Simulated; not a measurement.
Species: the thorium ion Th+. Configuration: [Rn] 6d1 7s2 (the NIST ground configuration). Method: non-relativistic Kohn-Sham, PBE, spin-unpolarised, spherical densities, point nucleus; relativity is left out, which matters for an element this heavy; computed with a radial shooting solver on a logarithmic mesh with Libxc functionals.

Unscreened Slater integrals over Kohn-Sham orbitals (eV).

| integral | value |
|---|---|
| F0(7s,7s) | 5.9467 |
| F0(7s,6d) | 6.8773 |
| G2(7s,6d) | 1.7049 |
| F0(7s,6p) | 7.2646 |
| G1(7s,6p) | 0.54330 |
| F0(7s,6s) | 7.3571 |
| G0(7s,6s) | 0.32661 |
| F0(6d,6d) | 9.2370 |
| F2(6d,6d) | 4.9252 |
| F4(6d,6d) | 3.3010 |
| F0(6d,6p) | 10.528 |
| F2(6d,6p) | 5.2384 |
| G1(6d,6p) | 6.0100 |
| G3(6d,6p) | 3.7798 |
| F0(6d,6s) | 10.838 |
| G2(6d,6s) | 3.9768 |
| F0(6p,6p) | 12.784 |
| F2(6p,6p) | 7.0317 |
| F0(6p,6s) | 13.431 |
| G1(6p,6s) | 9.2393 |
| F0(6s,6s) | 14.224 |

Derived for the open shells (J is the average intra-shell exchange parameter used in DFT+U). 6d: Racah B = F2/49 - 5 F4/441 = 0.06309 eV, C = 35 F4/441 = 0.2620 eV, C/B = 4.15, F4/F2 = 0.670, J = (F2 + F4)/14 = 0.5876 eV.

Run time: the run behind this needed 0.15 s of wall time on one thread (processor not recorded).
